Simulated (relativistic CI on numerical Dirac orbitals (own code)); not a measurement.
Electric-dipole lines of Md⁶¹⁺

Computed by Dirac-Coulomb-Breit CI, orbitals from a KLI potential per configuration, a model potential for QED, unscaled Slater integrals (own radial code, finite nucleus).

Configurations in the expansion (outside the closed core [Ar] 3d10): 4s²4p⁶4d⁴, 4s²4p⁶4d³4f, 4s²4p⁵4d⁵, 4s4p⁶4d⁵, 4s4p⁶4d⁴4f, 4s²4p⁶4d²4f5s, 4s²4p⁶4d³5s, 4s²4p⁶4d³5p, 4s²4p⁶4d³5d, 4s²4p⁶4d²5s5p, 4s²4p⁶4d³5g, 4p⁶4d⁶, 4p⁵4d⁷, 4s²4p⁶4d²5s², 4s²4p⁶4d4f5s², 4s4p⁶4d²4f5s², 4s²4p⁶4d5s²5p. Double excitations out of closed p, d and f shells are left out; levels of such configurations are missing from the list, as are those of other unlisted configurations, and high levels can miss mixing partners.

| λ vac (Å) | Lower | Upper | A (s⁻¹) | E lower (eV) | E upper (eV) |
| --- | --- | --- | --- | --- | --- |
| 27.230 | 4s²4p⁶4d⁴ ³F4 [3] | 4s²4p⁶4d³4f ³H°4 [147] | 4.10e+12 | 95.992 | 551.311 |
| 27.261 | 4s²4p⁶4d⁴ ³P0 [1] | 4s²4p⁶4d³4f ³D°1 [54] | 9.07e+12 | 0.000 | 454.800 |
| 27.280 | 4s²4p⁶4d⁴ ⁵D1 [2] | 4s²4p⁶4d³4f ³D°2 [132] | 3.18e+12 | 87.955 | 542.446 |
| 27.283 | 4s²4p⁶4d⁴ ⁵D2 [4] | 4s²4p⁶4d³4f ³G°3 [152] | 2.04e+12 | 98.414 | 552.859 |
| 27.308 | 4s²4p⁶4d⁴ ⁵D1 [2] | 4s²4p⁶4d³4f ⁵D°0 [129] | 8.43e+12 | 87.955 | 541.978 |
| 27.340 | 4s²4p⁶4d⁴ ⁵D1 [2] | 4s²4p⁶4d³4f ⁵F°1 [128] | 8.67e+12 | 87.955 | 541.438 |
| 27.385 | 4s²4p⁶4d⁴ ⁵D2 [4] | 4s²4p⁶4d³4f ³F°2 [146] | 3.79e+12 | 98.414 | 551.164 |
| 27.391 | 4s²4p⁶4d⁴ ³F3 [5] | 4s²4p⁶4d³4f ³G°3 [152] | 4.70e+12 | 100.206 | 552.859 |
| 27.485 | 4s²4p⁶4d⁴ ³F3 [5] | 4s²4p⁶4d³4f ³H°4 [147] | 3.99e+12 | 100.206 | 551.311 |
| 27.494 | 4s²4p⁶4d⁴ ³F3 [5] | 4s²4p⁶4d³4f ³F°2 [146] | 2.12e+12 | 100.206 | 551.164 |
| 27.494 | 4s²4p⁶4d⁴ ⁵D2 [4] | 4s²4p⁶4d³4f ³D°1 [143] | 6.53e+12 | 98.414 | 549.358 |
| 27.635 | 4s²4p⁶4d⁴ ³F4 [3] | 4s²4p⁶4d³4f ³I°5 [136] | 7.47e+12 | 95.992 | 544.644 |
| 27.712 | 4s²4p⁶4d⁴ ³F4 [3] | 4s²4p⁶4d³4f ³F°4 [133] | 4.24e+12 | 95.992 | 543.391 |
| 27.797 | 4s²4p⁶4d⁴ ³F4 [3] | 4s²4p⁶4d³4f ³D°3 [130] | 1.92e+12 | 95.992 | 542.021 |
| 27.949 | 4s²4p⁶4d⁴ ⁵D2 [4] | 4s²4p⁶4d³4f ³D°3 [130] | 3.41e+12 | 98.414 | 542.021 |
| 27.976 | 4s²4p⁶4d⁴ ³F3 [5] | 4s²4p⁶4d³4f ³F°4 [133] | 2.21e+12 | 100.206 | 543.391 |
| 29.341 | 4s²4p⁶4d⁴ ⁵D1 [2] | 4s²4p⁶4d³4f ³P°2 [93] | 1.52e+12 | 87.955 | 510.519 |
| 29.809 | 4s²4p⁶4d⁴ ³F4 [3] | 4s²4p⁶4d³4f ³G°3 [94] | 1.34e+12 | 95.992 | 511.928 |
| 31.358 | 4s²4p⁶4d⁴ ¹I6 [11] | 4s²4p⁵4d⁵ ³G°5 [199] | 1.72e+12 | 189.557 | 584.944 |
| 31.453 | 4s²4p⁶4d⁴ ³H5 [10] | 4s²4p⁵4d⁵ ³G°4 [195] | 1.50e+12 | 187.319 | 581.506 |

Terms are leading LS components. Brackets give the number of a level in order of energy, since labels repeat. The list gives strong lines, with weight on those to low levels, without lines whose two gauges differ by over a factor of 2.5, among the lowest 200 of 2363 levels, so that lines to higher ones, which can be the strongest, are missing. Levels whose partners in the same complex of configurations lie outside the list can be far off, and so can their lines. Rates are taken at the computed energies, electric ones in the length gauge.

At this charge energies of transitions that change n are usually good to better than 1 %, and those within a shell (Δn = 0) to a few per cent.

LS names give the leading component of a level, which can be under half, so a name can repeat, a term be missing and a line seem to break the LS rules.

Run time: the calculation behind this took 1.3 s (wall time) on one thread of Intel Xeon 6975P-C (Granite Rapids). The host was shared, so the time is rough.
